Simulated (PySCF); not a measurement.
# Trend along the sixth-period p block: MCs molecules

CCSD(T) with double-zeta basis sets in PySCF, for the lowest determinant that a PBE0 search found; no spin–orbit coupling. De refers to high-spin ground-configuration atoms.

```csv
M,basis,"reference, frozen orbitals",state (unpaired electrons),Re (Å),ωe (cm⁻¹),De (eV)
Pb,def2-SVP,"UHF, 4","quartet (σ ↑, π ↑↑)",3.690,75.7,1.16
Bi,def2-SVPD,"ROHF, 4",triplet (π ↑↑),3.817,74.0,0.70
At,def2-SVP,"RHF, 4",singlet (closed shell),3.527,100,2.99
```

The shortest bond is that of CsAt (3.527 Å), the longest that of CsBi (3.817 Å). CsAt is bound most strongly (2.99 eV) and CsBi least (0.70 eV).

The rows differ in basis set, which adds steps of its own.

The state changes along the series, so neighbouring rows are not always alike in their bonding.

Correlated steps freeze 4 core orbitals. UHF and ROHF references stand side by side, which adds small steps between rows. Correlated levels converge slowly with the basis: in double zeta they bind strong bonds too weakly, by up to about 1 eV, and carry superposition errors of some tenths. Spin–orbit coupling is left out, which matters for elements this heavy, above all for dissociation energies. Where the molecule has an RHF reference, its open-shell atoms are computed with UHF. States were picked by a PBE0 search and need not be the measured ground states.
